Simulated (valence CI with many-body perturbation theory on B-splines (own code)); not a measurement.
**Energy levels of Pa LX**

Level of theory: valence CI with perturbative core correlation (CI+MBPT): four valence electrons over a frozen Dirac-Fock core [Ar] 3d10, a basis of 9 s, 9 p, 8 d, 6 f, 3 g, 1 h functions for each j, with the one-electron correlation potential Σ1 (screened to all orders), the two-electron term Σ2, the three-electron term Σ3, Breit, model QED; selected single and double excitations, second order for the rest, scaled by the run's own slope (own B-spline code, finite nucleus).

The last digits are not significant, and no measured levels were compared; by estimate large intervals hold to a few tenths of a per cent, small ones and those within an open d or f shell to about a per cent.

Levels 1 to 35 of 35, with energies above the lowest level, (4s^2 4p1/2^2) J=0. "Leading %" is the weight of the configuration and term that name the level; weights of strongly mixed levels are sums over their largest components and can fall short, so below about 35 % the name and the second component can differ from the true leading terms, or belong to a minority configuration. In the jj column 3d3/2^4 stands for four electrons in 3d with j = 3/2. Lifetimes count E1, E2, E3, M1 and M2 decay at the calculated energies, and are blank where another channel may lead or the interval is too uncertain; long ones can be off by a factor of two.

| No. | Configuration | Term | J | E (eV) | Leading % | Lifetime | Leading jj |
| --- | --- | --- | --- | --- | --- | --- | --- |
| 1 | 4s²4p² | ³P | 0 | 0.00 | 68 |  | 4s^2 4p1/2^2 (100 %) |
| 2 | 4s²4p² | ³P | 1 | 287.51 | 100 | 6.91 ns | 4s^2 4p1/2 4p3/2 (100 %) |
| 3 | 4s²4p² | ¹D | 2 | 293.19 | 65 | 81.1 ns | 4s^2 4p1/2 4p3/2 (100 %) |
| 4 | 4s4p³ | ³P° | 2 | 431.25 | 48 | 20.1 ps | 4s 4p1/2^2 4p3/2 (98 %) |
| 5 | 4s4p³ | ³D° | 1 | 450.68 | 31 | 480 fs | 4s 4p1/2^2 4p3/2 (94 %) |
| 6 | 4s²4p4d | ³F° | 2 | 501.77 | 75 | 26.4 ps | 4s^2 4p1/2 4d3/2 (99 %) |
| 7 | 4s²4p4d | ³D° | 1 | 527.55 | 49 | 131 fs | 4s^2 4p1/2 4d3/2 (94 %) |
| 8 | 4s²4p4d | ³P° | 2 | 575.12 | 47 | 1.17 ps | 4s^2 4p1/2 4d5/2 (98 %) |
| 9 | 4s²4p4d | ³F° | 3 | 576.46 | 50 | 1.57 ps | 4s^2 4p1/2 4d5/2 (99 %) |
| 10 | 4s²4p² | ³P | 2 | 585.13 | 65 | 1.91 ns | 4s^2 4p3/2^2 (99 %) |
| 11 | 4s²4p² | ¹S | 0 | 597.46 | 68 | 1.77 ns | 4s^2 4p3/2^2 (99 %) |
| 12 | 4s4p²4d | ³D | 1 | 647.16 | 46 | 8.81 ps | 4s 4p1/2^2 4d3/2 (99 %) |
| 13 | 4s4p²4d | ³D | 2 | 652.50 | 30 | 8.80 ps | 4s 4p1/2^2 4d3/2 (98 %) |
| 14 | 4s4p³ | ³D° | 2 | 712.85 | 49 | 1.09 ps | 4s 4p1/2 4p3/2^2 (98 %) |
| 15 | 4s4p²4d | ³D | 3 | 716.90 | 36 | 1.47 ps | 4s 4p1/2^2 4d5/2 (98 %) |
| 16 | 4s4p³ | ³D° | 3 | 725.12 | 97 | 1.36 ps | 4s 4p1/2 4p3/2^2 (97 %) |
| 17 | 4s4p²4d | ³F | 2 | 727.76 | 27 | 1.38 ps | 4s 4p1/2^2 4d5/2 (97 %) |
| 18 | 4s4p³ | ³P° | 0 | 732.77 | 95 | 659 fs | 4s 4p1/2 4p3/2^2 (95 %) |
| 19 | 4s4p³ | ³P° | 1 | 743.28 | 42 | 379 fs | 4s 4p1/2 4p3/2^2 (95 %) |
| 20 | 4s4p³ | ¹D° | 2 | 745.06 | 70 | 273 fs | 4s 4p1/2 4p3/2^2 (92 %) |
| 21 | 4s4p³ | ³S° | 1 | 747.05 | 35 | 213 fs | 4s 4p1/2 4p3/2^2 (98 %) |
| 22 | 4s²4p4f | ³G | 3 | 806.03 | 72 | 1.89 ps | 4s^2 4p1/2 4f5/2 (98 %) |
| 23 | 4s²4p4d | ³D° | 2 | 811.14 | 49 | 149 fs | 4s^2 4p3/2 4d3/2 (91 %) |
| 24 | 4s²4p4d | ³F° | 3 | 813.33 | 48 | 215 fs | 4s^2 4p3/2 4d3/2 (97 %) |
| 25 | 4s²4p4d | ³P° | 0 | 813.72 | 95 | 185 fs | 4s^2 4p3/2 4d3/2 (95 %) |
| 26 | 4s²4p4d | ³P° | 1 | 813.74 | 54 | 175 fs | 4s^2 4p3/2 4d3/2 (95 %) |
| 27 | 4s²4p4f | ³F | 2 | 814.37 | 46 | 1.91 ps | 4s^2 4p1/2 4f5/2 (98 %) |
| 28 | 4s²4p4f | ³D | 3 | 829.48 | 52 | 2.32 ps | 4s^2 4p1/2 4f7/2 (98 %) |
| 29 | 4s²4p4f | ³G | 4 | 829.82 | 43 | 3.07 ps | 4s^2 4p1/2 4f7/2 (99 %) |
| 30 | 4s²4p4d | ³F° | 4 | 857.47 | 99 | 4.02 ns | 4s^2 4p3/2 4d5/2 (99 %) |
| 31 | 4s²4p4d | ³P° | 2 | 864.70 | 44 | 2.03 ps | 4s^2 4p3/2 4d5/2 (97 %) |
| 32 | 4s²4p4d | ³D° | 3 | 880.78 | 63 | 618 fs | 4s^2 4p3/2 4d5/2 (96 %) |
| 33 | 4s²4p4d | ¹P° | 1 | 885.32 | 63 | 965 fs | 4s^2 4p3/2 4d5/2 (98 %) |
| 34 | 4p⁴ | ³P | 2 | 887.66 | 59 | 326 fs | 4p1/2^2 4p3/2^2 (87 %) |
| 35 | 4p⁴ | ¹S | 0 | 898.67 | 56 | 337 fs | 4p1/2^2 4p3/2^2 (87 %) |

The ionisation energy to 4s²4p ²P°1/2 of the next ion comes out as 4078.9 eV (NIST: 4077 ± 7 eV (theoretical)). All 35 levels together are meant to be complete up to 899.28 eV.

Cost: the run behind this took 39 s on one thread of Arm Neoverse V2. The host was shared with other jobs, which can slow a run.
